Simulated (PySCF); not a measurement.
Order these species by their calculated properties.

Each SMILES stands for a single optimised conformer of the isolated species, non-relativistic unless stated; the electronic structure was computed with PySCF and density fitting.

The conformers computed, where there is a choice (atom-mapped SMILES and torsion angles):
- `[CH3:1][C@:2]([F:3])([C:4]#[N:5])[S:6]([CH3:7])(=[O:8])=[O:9]`: C1–C2–S6–C7 -173°
- `[CH2:1]=[C:2]([CH3:3])[O:4][SiH-:5][OH:6]`: C1–C2–O4–Si5 171°, C2–O4–Si5–O6 180°, H–O6–Si5–O4 -39°
- `[F:1][C@@H:2]1[CH:3]=[CH:4][CH2:5][CH:6]=[C:7]1[C:8]([F:9])([F:10])[F:11]`: C6–C7–C8–F9 -102°
- `[CH3:1][CH2:2][c:3]1[cH:4][p-:5][cH:6][c:7]1[O:8][CH3:9]`: C1–C2–C3–C4 103°, C6–C7–O8–C9 1°
- `[O:1]=[CH:2][c:3]1[cH:4][o:5][c:6]([CH2:7][CH2:8][SiH3:9])[n:10]1`: O1–C2–C3–C4 0°, O5–C6–C7–C8 71°, C6–C7–C8–Si9 56°

The conformers of `N#CCC[C@@H]1OCC(=O)[SiH2]1`, `F[C@@H]1C=C(C(F)(F)F)[C@H]2C[C@@H]12`, `C[C@@H](C#N)[C@@H]1CCSSC1`, `CO[Si]1(Cl)COCOC1` and `CCO[Si](O)(O)/C=C\Cl` aren't listed.

Question: Rank by smallest rotational constant, highest first (GFN2-xTB).
A. `O=Cc1coc(CC[SiH3])n1`
B. `C=C(C)O[SiH-]O`
C. `F[C@@H]1C=CCC=C1C(F)(F)F`
D. `C[C@](F)(C#N)S(C)(=O)=O`
E. `CCc1c[p-]cc1OC`

Answer: B (1.374 GHz), D (1.187 GHz), E (0.775 GHz), C (0.694 GHz), A (0.561 GHz).

Question: Rank by HOMO–LUMO gap, highest first (PBE0/pcSseg-1 at GFN2-xTB geometries).
A. `F[C@@H]1C=CCC=C1C(F)(F)F`
B. `C(F)(C1[C@@H]2[C@H]([C@@H](C=1)F)C2)(F)F`
C. `CO[Si]1(Cl)COCOC1`
D. `C[C@](F)(C#N)S(C)(=O)=O`
E. `O=CC1=COC(CC[SiH3])=N1`
F. `N#CCC[C@@H]1OCC(=O)[SiH2]1`
G. `N#C[C@@H]([C@@H]1CCSSC1)C`

Answer: C (8.00 eV), D (7.76 eV), A (7.25 eV), B (6.94 eV), G (6.11 eV), E (5.81 eV), F (5.17 eV).

Q: Give the two extremes of that set in kcal/mol.

A: `N#CCC[C@@H]1OCC(=O)[SiH2]1`: 119 kcal/mol; `CO[Si]1(Cl)COCOC1`: 185 kcal/mol.

Question: Rank by HOMO energy, highest first (PBE0/pcSseg-1 at GFN2-xTB geometries).
A. `CO[Si]1(Cl)COCOC1`
B. `CCO[Si](O)(O)/C=C\Cl`
C. `N#CCC[C@@H]1OCC(=O)[SiH2]1`
D. `F[C@@H]1C=CCC=C1C(F)(F)F`
E. `O=Cc1coc(CC[SiH3])n1`
F. `C[C@](S(=O)(C)=O)(F)C#N`
G. `C[C@@H](C#N)[C@@H]1CCSSC1`

Answer: G (-6.56 eV), C (-6.79 eV), A (-6.99 eV), E (-7.55 eV), B (-7.69 eV), D (-8.07 eV), F (-8.85 eV).

Time and hardware: 10 timed runs behind this (PBE0/pcSseg-1 NMR shielding; inputs of 13 to 21 atoms) took 35 s to 2.2 min of wall time each (median 50 s), on one thread of various Arm Neoverse and Intel Xeon processors (where recorded). Some hosts were shared with other jobs, which can slow a run.
